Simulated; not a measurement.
# Nudged elastic band run: C2H4AsB

Input:

```yaml
crystal:
  periodic: [false, false, false]
  atoms:
    - { symbol: B, position_ang: [-0.011681, -1.126916, 0.759022] }
    - { symbol: C, position_ang: [-0.568178, 0.25644, 0.454956] }
    - { symbol: C, position_ang: [0.382791, 0.755827, -0.59266] }
    - { symbol: As, position_ang: [-0.403682, -0.945251, -1.200165] }
    - { symbol: H, position_ang: [0.093719, 1.635627, -1.175433] }
    - { symbol: H, position_ang: [1.446413, 0.751129, -0.323245] }
    - { symbol: H, position_ang: [0.509293, -2.154474, 1.295996] }
    - { symbol: H, position_ang: [-1.448674, 0.827618, 0.781528] }
basis:
  gaussian: { orbitals: def2-SVP }
hamiltonian:
  xc: pbe0
  dispersion: d4
neb:
  order_check: false
  images: 9
  f_tol: 0.05
  max_iterations: 22
  spring: 0.5
  final_atoms:
    - { symbol: B, position_ang: [-0.40288025, -1.29174671, 0.38511166] }
    - { symbol: C, position_ang: [-0.24604336, 0.20255205, 0.54945058] }
    - { symbol: C, position_ang: [0.19168743, 0.84311088, -0.69213521] }
    - { symbol: As, position_ang: [1.31192714, -0.83902716, -0.4411654] }
    - { symbol: H, position_ang: [-0.44917412, 0.75535285, -1.57227407] }
    - { symbol: H, position_ang: [0.72123074, 1.8033415, -0.63337886] }
    - { symbol: H, position_ang: [-0.96022502, -2.21741716, 0.90122885] }
    - { symbol: H, position_ang: [-0.16652156, 0.74383376, 1.50316146] }
  initial_path:
    images:
      - { positions_ang: [[-0.011681, -1.126916, 0.759022], [-0.568178, 0.25644, 0.454956], [0.382791, 0.755827, -0.59266], [-0.403682, -0.945251, -1.200165], [0.093719, 1.635627, -1.175433], [1.446413, 0.751129, -0.323245], [0.509293, -2.154474, 1.295996], [-1.448674, 0.827618, 0.781528]] }
      - { positions_ang: [[-0.2705801, -0.42306082, 0.59396516], [-0.59012253, 0.45403488, 0.35803244], [0.38976246, 0.66623699, -0.52415881], [-0.34504242, -1.05724652, -0.87245507], [0.20209098, 1.34825333, -1.20429973], [1.42344495, 0.72690189, -0.20672227], [0.5616251, -2.17671881, 0.93297681], [-1.37117743, 0.46159905, 0.92266048]] }
      - { positions_ang: [[-0.52947921, 0.28079437, 0.42890832], [-0.61206707, 0.65162977, 0.26110888], [0.39673392, 0.57664698, -0.45565762], [-0.28640284, -1.16924204, -0.54474514], [0.31046296, 1.06087966, -1.23316646], [1.4004769, 0.70267478, -0.09019954], [0.6139572, -2.19896361, 0.56995761], [-1.29368086, 0.0955801, 1.06379295]] }
      - { positions_ang: [[-0.78837831, 0.98464955, 0.26385148], [-0.6340116, 0.84922465, 0.16418531], [0.40370538, 0.48705697, -0.38715643], [-0.22776326, -1.28123757, -0.21703521], [0.41883493, 0.77350599, -1.26203318], [1.37750886, 0.67844767, 0.02632319], [0.6662893, -2.22120842, 0.20693842], [-1.21618429, -0.27043884, 1.20492543]] }
      - { positions_ang: [[-1.04727742, 1.68850474, 0.09879463], [-0.65595613, 1.04681954, 0.06726175], [0.41067684, 0.39746695, -0.31865524], [-0.16912368, -1.39323309, 0.11067472], [0.52720691, 0.48613232, -1.29089991], [1.35454081, 0.65422056, 0.14284592], [0.7186214, -2.24345322, -0.15608078], [-1.13868772, -0.63645779, 1.34605791]] }
      - { positions_ang: [[-1.30617652, 2.39235992, -0.06626221], [-0.67790067, 1.24441442, -0.02966181], [0.41764829, 0.30787694, -0.25015405], [-0.1104841, -1.50522861, 0.43838465], [0.63557889, 0.19875865, -1.31976664], [1.33157276, 0.62999344, 0.25936865], [0.7709535, -2.26569803, -0.51909997], [-1.06119116, -1.00247674, 1.48719039]] }
      - { positions_ang: [[-1.12551727, 1.6555386, 0.02401257], [-0.59152921, 1.03604195, 0.08616067], [0.37245612, 0.41492373, -0.33855028], [0.17399815, -1.37198832, 0.26247464], [0.41862829, 0.31007749, -1.37026813], [1.20950436, 0.86466305, 0.08081914], [0.4247178, -2.25604186, -0.23503421], [-0.88225724, -0.65321464, 1.4903846]] }
      - { positions_ang: [[-0.94485801, 0.91871727, 0.11428734], [-0.50515775, 0.82766947, 0.20198315], [0.32726395, 0.52197052, -0.42694652], [0.4584804, -1.23874803, 0.08656463], [0.20167769, 0.42139633, -1.42076961], [1.08743595, 1.09933267, -0.09773036], [0.07848209, -2.24638568, 0.04903156], [-0.70332332, -0.30395254, 1.49357882]] }
      - { positions_ang: [[-0.76419876, 0.18189594, 0.20456211], [-0.41878629, 0.619297, 0.31780562], [0.28207177, 0.6290173, -0.51534275], [0.74296264, -1.10550774, -0.08934538], [-0.01527291, 0.53271517, -1.4712711], [0.96536755, 1.33400228, -0.27627986], [-0.26775361, -2.23672951, 0.33309732], [-0.5243894, 0.04530956, 1.49677303]] }
      - { positions_ang: [[-0.5835395, -0.55492538, 0.29483688], [-0.33241482, 0.41092452, 0.4336281], [0.2368796, 0.73606409, -0.60373898], [1.02744489, -0.97226745, -0.26525539], [-0.23222351, 0.64403401, -1.52177259], [0.84329914, 1.56867189, -0.45482936], [-0.61398931, -2.22707333, 0.61716308], [-0.34545548, 0.39457166, 1.49996725]] }
      - { positions_ang: [[-0.40288025, -1.29174671, 0.38511166], [-0.24604336, 0.20255205, 0.54945058], [0.19168743, 0.84311088, -0.69213521], [1.31192714, -0.83902716, -0.4411654], [-0.44917412, 0.75535285, -1.57227407], [0.72123074, 1.8033415, -0.63337886], [-0.96022502, -2.21741716, 0.90122885], [-0.16652156, 0.74383376, 1.50316146]] }
```

Command:

```bash
$ dft run input.yaml --threads 1 --pin off --max-ram 2048MiB --backend cpu --events-out ev --progress --plain --runs-dir out
```

Output, in part (warnings, iteration lines):

```
WARN: NEB end point (image 0): max|allowed force component| = 1.495e0 eV/Å (the criterion of neb.relax_end_points is 1.000e-2). That is over neb.f_tol: it is no minimum, so the barrier can be far off. Relax it first
NEB end point (image 10): max|allowed force component| = 2.213e-2 eV/Å (the criterion of neb.relax_end_points is 1.000e-2)
NEB iter   1: max|band force component| = 4.227e3 eV/Å  barrier→ = 699.2074 eV  barrier← = 699.7309 eV  Δτ_max = 0.2000 Å  (407 SCF iters)
NEB iter   2: max|band force component| = 1.515e3 eV/Å  barrier→ = 337.6478 eV  barrier← = 338.1712 eV  Δτ_max = 0.2000 Å  (414 SCF iters)
NEB iter   3: max|band force component| = 9.263e2 eV/Å  barrier→ = 231.8745 eV  barrier← = 232.3980 eV  Δτ_max = 0.2000 Å  (354 SCF iters)
NEB iter   4: max|band force component| = 6.422e2 eV/Å  barrier→ = 154.3219 eV  barrier← = 154.8454 eV  Δτ_max = 0.2000 Å  (351 SCF iters)
NEB iter   5: max|band force component| = 4.287e2 eV/Å  barrier→ = 104.2715 eV  barrier← = 104.7950 eV  Δτ_max = 0.1972 Å  (353 SCF iters)
NEB iter   6: max|band force component| = 2.494e2 eV/Å  barrier→ = 67.7889 eV  barrier← = 68.3124 eV  Δτ_max = 0.1968 Å  (328 SCF iters)
NEB iter   7: max|band force component| = 1.943e2 eV/Å  barrier→ = 55.6524 eV  barrier← = 56.1759 eV  Δτ_max = 0.2000 Å  (322 SCF iters)
NEB iter   8: max|band force component| = 1.318e2 eV/Å  barrier→ = 43.7209 eV  barrier← = 44.2444 eV  Δτ_max = 0.1984 Å  (316 SCF iters)
NEB iter   9: max|band force component| = 9.978e1 eV/Å  barrier→ = 28.8694 eV  barrier← = 29.3928 eV  Δτ_max = 0.1031 Å  (318 SCF iters)
NEB iter  10: max|band force component| = 7.430e1 eV/Å  barrier→ = 21.2565 eV  barrier← = 21.7799 eV  Δτ_max = 0.1040 Å  (304 SCF iters)
NEB iter  11: max|band force component| = 4.582e1 eV/Å  barrier→ = 14.3621 eV  barrier← = 14.8856 eV  Δτ_max = 0.2000 Å  (300 SCF iters)
NEB iter  12: max|band force component| = 1.865e1 eV/Å  barrier→ = 9.3614 eV  barrier← = 9.8849 eV  Δτ_max = 0.2000 Å  (305 SCF iters)
NEB iter  13: max|band force component| = 9.001e0 eV/Å  barrier→ = 8.4844 eV  barrier← = 9.0079 eV  Δτ_max = 0.2000 Å  (308 SCF iters)
NEB iter  14: max|band force component| = 6.358e0 eV/Å  barrier→ = 6.9573 eV  barrier← = 7.4808 eV  Δτ_max = 0.2000 Å  (307 SCF iters)
NEB iter  15: max|band force component| = 3.271e0 eV/Å  barrier→ = 5.5052 eV  barrier← = 6.0286 eV  Δτ_max = 0.2000 Å  (299 SCF iters)
NEB iter  16: max|band force component| = 2.508e0 eV/Å  barrier→ = 5.1910 eV  barrier← = 5.7145 eV  Δτ_max = 0.2000 Å  (310 SCF iters)
NEB iter  17: max|band force component| = 2.506e0 eV/Å  barrier→ = 5.3517 eV  barrier← = 5.8752 eV  Δτ_max = 0.2000 Å  (307 SCF iters)
NEB iter  18: max|band force component| = 2.521e0 eV/Å  barrier→ = 5.0385 eV  barrier← = 5.5619 eV  Δτ_max = 0.2000 Å  (297 SCF iters)
NEB iter  19: max|band force component| = 1.291e0 eV/Å  barrier→ = 4.8388 eV  barrier← = 5.3622 eV  Δτ_max = 0.2000 Å  (291 SCF iters)
NEB iter  20: max|band force component| = 1.419e0 eV/Å  barrier→ = 4.7227 eV  barrier← = 5.2461 eV  Δτ_max = 0.2000 Å  (291 SCF iters)
NEB iter  21: max|band force component| = 1.438e0 eV/Å  barrier→ = 4.5920 eV  barrier← = 5.1155 eV  Δτ_max = 0.0994 Å  (302 SCF iters)
NEB iter  22: max|band force component| = 9.735e-1 eV/Å  barrier→ = 4.3567 eV  barrier← = 4.8802 eV  Δτ_max = 0.1001 Å  (295 SCF iters)
Error: NEB band did not converge after 22 iterations: max|band force component| = 9.74e-1 eV/Å (threshold 5.0e-2); raise `neb.max_iterations` in a new run, which can start from the last band evaluated (`neb.initial_path`, with `crystal.atoms` and `neb.final_atoms` set to its first and last images), …
```

The run ended unconverged. The band didn't meet its force threshold, so its energies are provisional: the largest band force was still 0.97 eV/Å, and over the last iterations the top moved between 4.36 and 4.72 eV. Neighbouring images lie up to 2.0 Å apart, so the band is torn or far too coarse. The end points aren't both relaxed to the band's threshold either.

Final band (atoms are numbered from 1 in the order of the input):

| image | path coordinate (Å) | energy (eV) | height of As4 over the plane of its neighbours (Å) |
| --- | --- | --- | --- |
| 0 | 0.00 | 0.00 | 1.56 |
| 1 | 1.82 | 3.49 | 1.78 |
| 2 | 3.65 | 3.09 | 0.87 |
| 3 | 5.70 | 1.52 | -0.95 |
| 4 | 7.67 | 3.42 | -1.88 |
| 5 | 9.69 | 2.93 | 0.88 |
| 6 | 11.68 | 4.36 | -1.76 |
| 7 | 13.10 | 3.91 | 0.65 |
| 8 | 14.57 | 3.03 | -1.87 |
| 9 | 16.03 | 1.74 | -1.71 |
| 10 | 17.49 | -0.52 | -1.35 |

Time of the run: 23 min on 1 thread of Arm Neoverse N1, on a shared host, peak memory 0.23 GiB.
